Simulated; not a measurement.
Values are calculated unless marked as measured or tabulated.
All-electron atom: Sg+ in [Rn] 5f13 6d4 7s2 (not the ground configuration).

Code: a radial shooting solver on a logarithmic mesh with Libxc functionals. Model: Dirac Kohn-Sham, PBEsol, spin-unpolarised, spherical densities, point nucleus; open shells are shared between the two j in proportion to 2j + 1.

Energy parts (eV):
part                       energy
total                 -1110700.35
kinetic                1519209.05
electron-nucleus      -3014465.95
Hartree                 401429.96
exchange-correlation    -16873.42

Orbitals (lengths in bohr, moments of r in powers of bohr; r(max) is where P^2 peaks):
orbital,occ.,eigenvalue (eV),r(max),<1/r>,<r>,small-component weight
1s1/2,2,-165905.2,0.006026,165.7,0.01082,1.81e-01
2s1/2,2,-32842.49,0.03828,43.43,0.04452,4.39e-02
2p1/2,2,-31771.11,0.02593,43.13,0.03520,4.40e-02
2p3/2,4,-23778.98,0.03693,26.91,0.04758,3.45e-02
3s1/2,2,-8662.532,0.1095,15.37,0.1172,1.53e-02
3p1/2,2,-8183.790,0.1004,15.20,0.1092,1.53e-02
3p3/2,4,-6275.035,0.1219,10.88,0.1313,1.25e-02
3d3/2,4,-5577.180,0.09256,10.78,0.1122,1.24e-02
3d5/2,6,-5230.562,0.09795,10.07,0.1184,1.17e-02
4s1/2,2,-2400.803,0.2425,6.553,0.2522,5.86e-03
4p1/2,2,-2178.295,0.2376,6.417,0.2487,5.75e-03
4p3/2,4,-1646.603,0.2775,4.941,0.2899,4.66e-03
4d3/2,4,-1313.228,0.2636,4.773,0.2821,4.44e-03
4d5/2,6,-1222.981,0.2742,4.520,0.2934,4.20e-03
4f5/2,6,-783.9977,0.2262,4.297,0.2738,3.85e-03
4f7/2,8,-758.0949,0.2307,4.203,0.2791,3.76e-03
5s1/2,2,-594.7030,0.4876,3.002,0.5050,2.14e-03
5p1/2,2,-500.1052,0.4953,2.879,0.5173,2.02e-03
5p3/2,4,-354.5592,0.5724,2.308,0.6011,1.59e-03
5d3/2,4,-220.4747,0.5979,2.097,0.6453,1.36e-03
5d5/2,6,-199.3345,0.6208,1.993,0.6720,1.27e-03
6s1/2,2,-104.0589,0.9929,1.289,1.070,5.74e-04
6p1/2,2,-73.1678,1.058,1.167,1.165,4.82e-04
6p3/2,4,-46.7301,1.261,0.9215,1.413,3.28e-04
5f5/2,5.57143,-46.1476,0.6943,1.564,0.8377,8.23e-04
5f7/2,7.42857,-42.3200,0.7085,1.522,0.8596,7.87e-04
7s1/2,2,-14.8371,2.390,0.4679,2.716,8.64e-05
6d3/2,1.6,-14.2102,1.600,0.6483,1.985,1.61e-04
6d5/2,2.4,-12.3977,1.699,0.6026,2.126,1.40e-04

The highest occupied level is 6d5/2 at -12.398 eV. The density falls to 0.001 e/bohr^3 at r = 4.40 bohr.

The calculation behind this took 0.37 s on one thread (processor not recorded).
